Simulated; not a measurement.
`BB(C)F` + H₂ → `BBC` + H–F at 500 K and 1 bar (hydrogenolysis of a B–F bond).

Calculated with an electronic-structure code (gas phase, PBE0-D4/def2-TZVP geometries, no zero-point term in ΔE). CCSD(T)/CBS is the MP2 limit (def2-TZVPP, def2-QZVPP) plus CCSD(T) − MP2 in def2-TZVPP, frozen cores. This one scheme is used for every species.

```tsv
species	CCSD(T)/CBS energy (Eh)	H − E (kJ/mol)	S (J/(mol·K))
`BB(C)F`	-190.46407	203.2	369.8
H₂	-1.17544	41.0	145.5
`BBC`	-91.20122	213.1	340.7
H–F	-100.39570	39.4	188.7
```

H − E and S are ideal-gas, rigid-rotor, harmonic terms from PBE0-D4/def2-TZVP, for one conformer and one mirror image of each species. For small species the MP2-based limit differs from directly extrapolated CCSD(T) by up to some mEh (0.8 for H₂); such offsets cancel only in part. 1 Eh = 2625.50 kJ/mol, R = 8.31446 J/(mol·K).

**Question.** By hand: ΔE, ΔH, ΔS and ΔG.

**Answer.** ΔE = (-91.20122) + (-100.39570) − (-190.46407) − (-1.17544) = 0.04259 Eh = 111.8 kJ/mol. Δ(H − E) = 213.1 + 39.4 − 203.2 − 41.0 = 8.3, so ΔH = 120.1 kJ/mol. ΔS = 340.7 + 188.7 − 369.8 − 145.5 = 14.1 J/(mol·K). ΔG = 120.1 − 500 × (14.1)/1000 = 113.0 kJ/mol.

**Question.** By hand: the equilibrium constant, and the temperature at which ΔG would vanish if ΔH and ΔS stayed fixed.

**Answer.** log₁₀ K = −ΔG/(RT ln 10) = -11.8. ΔG = 0 at ΔH/ΔS = 8518 K, far beyond where these terms or the molecules hold.

The number of gas molecules stays the same, so ΔS is small and ΔH decides. A doubt of 5 kJ/mol in ΔE shifts log₁₀ K by 0.5 here. Other conformers and mirror images would add mixing entropy, several J/(mol·K) or more a flexible species. Modes under 60 cm⁻¹, often nearly free rotors, make the harmonic entropy too high. These are equilibria of isolated gas molecules and say nothing of rates. Largest T1 diagnostic: 0.012 (customary marks: 0.02 for closed shells, 0.045 for open ones).

Wall-clock times of runs on species here (2 to 9 atoms): CCSD(T)/def2-QZVPP single point (2 runs), 0.15 to 0.75 s each; PBE0-D4/def2-TZVPP single point (4 runs), 0.05 to 2 s each; PBE0-D4/def2-TZVP relaxation (4 runs), 0.15 to 20 s each; CCSD(T)/def2-TZVPP single point (4 runs), 0.1 to 40 s each; MP2/def2-QZVPP single point (2 runs), 12 to 14 s each; PBE0-D4/def2-TZVP vibrational analysis (4 runs), 0.15 to 75 s each. They ran on 2 threads of AMD EPYC 7B13 or Arm Neoverse V1 (where recorded). Some hosts were shared, so the times are rough. The program was a development build.
